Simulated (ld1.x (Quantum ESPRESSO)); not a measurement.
**Hf (Z = 72): ultrasoft pseudisation with PBEsol, fully relativistic reference atom.**

* Element: Hf
* Generator: ld1.x (Quantum ESPRESSO) 7.5
* Type: ultrasoft
* Functional: PBEsol
* Relativity: fully relativistic
* Frozen core: [Kr] 4d10
* Valence charge: 26
* Reference configuration: 4f14 5s2 5p6 5d3 6s1 6p0
* Partial waves: 5s (bound): rcut 1.70, rcutus 2.15 bohr; 6s (bound): rcut 1.70, rcutus 2.15 bohr; 5p (bound): rcut 1.80, rcutus 1.85 bohr; 6p (bound, empty): rcut 1.80, rcutus 1.85 bohr; 5d (bound): rcut 1.60, rcutus 1.80 bohr; 5d channel at 0.3 Ry: rcut 1.60, rcutus 1.80 bohr; 4f (bound): rcut 1.10, rcutus 1.30 bohr; 4f channel at 2.7 Ry: rcut 1.10, rcutus 1.30 bohr
* Local potential: all-electron potential smoothed inside 1.60 bohr (lloc = -1)
* Core correction: Bessel-smoothed model core inside 1.30 bohr
* Augmentation charge: built from norm-conserving waves at rcut, not smoothed further

Open shells are filled in proportion to 2j + 1 (rel_dist='average').

All-electron outer shells of the reference configuration (PBEsol, scalar-relativistic, ld1.x):

| shell | level (eV) | outermost node (bohr) | outermost maximum (bohr) |
| --- | --- | --- | --- |
| 4p | -377.33 | 0.25 | 0.46 |
| 4d | -205.14 | 0.23 | 0.47 |
| 5s | -65.64 | 0.55 | 1.01 |
| 5p | -34.30 | 0.60 | 1.16 |
| 4f | -15.48 | – | 0.45 |
| 6s | -4.76 | 1.37 | 2.96 |
| 5d | -2.00 | 0.67 | 1.73 |
| 6p | -1.25 | 1.67 | 4.20 |

Problem. Does the generator finish with these settings?

Solution. Yes, a potential is produced.

Problem. Is the overlap operator S = 1 + Σ q|β⟩⟨β| positive definite (Bessel basis up to 400 Ry)?

Solution. No: its lowest eigenvalue is -0.045, in the s channel, so the generalised eigenproblem breaks down once the basis is large enough.

Problem. Tests: 4f14 5s2 5p6 5d2 6s2 6p0; 4f14 5s2 5p6 5d2 6s1 6p0; 4f14 5s2 5p6 5d2 6s0 6p0; 4f14 5s2 5p6 5d0 6s0 6p0; 4f14 5s2 5p6 5d1 6s2 6p0; 4f14 5s2 5p6 5d2 6s1.5 6p0; 4f13 5s2 5p6 5d3 6s2 6p0. Which has the largest error in its energy relative to the reference configuration, and how large is it?

Solution. 4f13 5s2 5p6 5d3 6s2 6p0, with -3782 meV (all-electron minus pseudo) on +14.80 eV.

A Bessel basis up to 400 Ry misses an occupied level by 1.15 Ry, so cutoffs and ghosts were not judged. Its overlap operator is not positive definite in a basis up to 400 Ry (lowest eigenvalue s -0.04), so the file is unfit for use: the generalised eigenproblem breaks down once the basis is large enough, and its test numbers describe a broken file. The potential misses its own reference levels by up to 1.1 eV, so it is not fit for use.

Cost: the calculation behind this took 8 s (wall time) on one thread (processor not recorded).
